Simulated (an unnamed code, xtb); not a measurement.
Ranking isomers of C3H10B2

9 gas-phase structures of C3H10B2, found in a search over its isomers (lower ones may exist). Each was relaxed with GFN2-xTB; where two conformers were screened, the lower at r2SCAN-D4/def2-SVP is listed:

A. `BCBCC`, a singlet
B. `BC(B)(C)C`, a singlet
C. `BC(B)CC`, a singlet
D. `BCCCB`, a singlet
E. `BC[C@H](B)C`, a singlet
F. `B[C@@H](C)BC`, a singlet
G. `BCB(C)C`, a singlet
H. `BCCBC`, a singlet
I. `CBCBC`, a singlet

Question: Which do you expect lowest at r2SCAN-D4/def2-SVP, and how would the others follow?

Answer: Calculated order at r2SCAN-D4/def2-SVP: I (0.0), G (0.6), A (15.6), F (16.5), H (20.6), C (30.0), E (30.0), B (34.4), D (35.1) kcal/mol. Less than 1 kcal/mol parts I and G; A and F; C and E; B and D, so the order within those pairs means little.

Energies above the lowest of each column, in kcal/mol; the last columns are at PBE-D3(BJ)/def2-SVP geometries and were run for some of them only (a dash: not run or not comparable):

| structure | GFN2-xTB | HF/STO-3G | r2SCAN-D4/def2-SVP | PBE-D3(BJ)/def2-SVP | CCSD(T)/def2-SVP + ΔMP2/def2-TZVPP |
| --- | --- | --- | --- | --- | --- |
| I | 0.7 | 0.0 | 0.0 | 0.0 | 0.0 |
| G | 0.9 | 0.6 | 0.6 | 0.9 | 0.2 |
| A | 1.4 | 12.4 | 15.6 | 14.7 | – |
| F | 2.0 | 14.0 | 16.5 | 14.7 | – |
| H | 4.0 | 18.9 | 20.6 | – | – |
| C | 0.0 | 24.0 | 30.0 | – | – |
| E | 4.1 | 37.5 | 30.0 | – | – |
| B | 2.8 | 28.1 | 34.4 | – | – |
| D | 3.6 | 26.8 | 35.1 | – | – |

CCSD(T)/def2-SVP + ΔMP2/def2-TZVPP puts I lowest of those it was run on, with G within 1 kcal/mol; GFN2-xTB picks C. Flexible structures stand in one conformer each, not always the lowest. Frequencies (PBE-D3(BJ)/def2-SVP) were run for G, I alone. ΔMP2 is the change of the MP2 energy from the smaller to the larger basis.

Over these structures GFN2-xTB departs from r2SCAN-D4/def2-SVP by 10.3 kcal/mol on average once a common shift is removed. The r2SCAN-D4/def2-SVP energy: about 1.1 s on a shared host (unnamed code).

Hardware used for the timed runs behind this: 2 threads of Intel Xeon Platinum 8488C (Sapphire Rapids). The machines were shared, and the unnamed code was a development build.
